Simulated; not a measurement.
The numbers below are computed, except where a source is named.
All-electron atom: H in 1s1. Level of theory: scalar-relativistic Kohn-Sham, r2SCAN, spin-polarised, spherical densities, finite nucleus; open shells are filled with parallel spins first; meta-GGA in the generalised Kohn-Sham scheme; Gaussian nuclear charge, rms radius 0.8783 fm (a radial shooting solver on a logarithmic mesh with Libxc functionals).

Radial electron density D(r) = 4 pi r^2 rho(r):

r (bohr)  D(r) (e/bohr)
0.05848         0.01247
0.06284         0.01427
0.06808         0.01657
0.07316         0.01895
0.07925         0.02196
0.08517         0.02506
0.09226         0.02899
0.09915         0.03302
0.1074          0.03811
0.1154          0.04330
0.125           0.04983
0.1344          0.05647
0.1456          0.06479
0.1564          0.07319
0.1695          0.08365
0.1821          0.09415
0.1973           0.1071
0.212            0.1201
0.2297           0.1359
0.2468           0.1516
0.2674           0.1706
0.2873           0.1891
0.3113           0.2113
0.3345           0.2328
0.3624           0.2580
0.3894           0.2819
0.4218           0.3096
0.4533           0.3352
0.4911           0.3641
0.5278           0.3901
0.5717           0.4184
0.6144           0.4428
0.6656           0.4680
0.7153           0.4883
0.7748           0.5074
0.8327           0.5208
0.902            0.5308
0.9694           0.5346
1.05             0.5327
1.128            0.5251
1.222            0.5098
1.314            0.4900
1.423            0.4617
1.529            0.4312
1.657            0.3925
1.78             0.3546
1.929            0.3102
2.073            0.2696
2.245            0.2253
2.413            0.1874
2.614            0.1485
2.809            0.1173
3.043           0.08751
3.27            0.06520
3.543           0.04534
3.807           0.03157
4.124           0.02027
4.432           0.01307
4.801          0.007659
5.16           0.004526
5.589          0.002392
6.007          0.001280

D(r) has 1 maximum, at r = 0.985 bohr.

The run behind this took 0.03 s of wall time on one thread (processor not recorded).
